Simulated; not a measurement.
Two isomers of CH5FOSeSi: A = `OC(F)([SiH3])[SeH]`, B = `C[Se][SiH](O)F`.

Calculated with an electronic-structure code (gas phase, PBE0-D4/def2-TZVP geometries, no zero-point term in ΔE). CCSD(T)/CBS is the MP2 limit (def2-TZVPP, def2-QZVPP) plus CCSD(T) − MP2 in def2-TZVPP, frozen cores. DFT in def2-TZVPP. B3LYP here is the variant with VWN-RPA as its local correlation; programs differ in this. For Se outer-core shells are correlated without core-valence functions, which leaves a few kJ/mol of doubt a bond. Scalar relativity is left out up to krypton. Each species was taken in one conformer, which may not be the lowest.

(1) Which is lower in electronic energy at CCSD(T)/CBS, and by how much? (An estimate is asked.)

(2) Give E(B) − E(A) in kJ/mol with CCSD/def2-TZVPP, MP2/def2-TZVPP, B3LYP, B2PLYP, ωB97M-V, B3LYP-D4, CCSD(T)/def2-TZVPP. (Best estimate.)

Largest T1 diagnostic: 0.012.

Answers

(1) Computed: B, by 480.4 kJ/mol.

(2) The calculation gave: CCSD/def2-TZVPP -477.0, MP2/def2-TZVPP -493.1, B3LYP -464.3, B2PLYP -475.9, ωB97M-V -466.2, B3LYP-D4 -463.0, CCSD(T)/def2-TZVPP -471.2. None reverses the order clearly.

From PBE to PBE0 (25 % exact exchange), in def2-TZVPP and without D4, E(B) − E(A) moves by −19.1 kJ/mol.

Wall-clock times of runs on species here (10 atoms): PBE0-D4/def2-TZVPP single point (2 runs), 3.2 to 3.8 s each; B97M-V/def2-TZVPP single point, 7.5 s; PBE0-D4/def2-TZVP relaxation (2 runs), 42 to 55 s each; CCSD(T)/def2-TZVPP single point (2 runs), 3.1 to 3.9 min each. They ran on 4 threads of Arm Neoverse V2 or virtual AMD Turin. The hosts were shared, and the program was a development build.
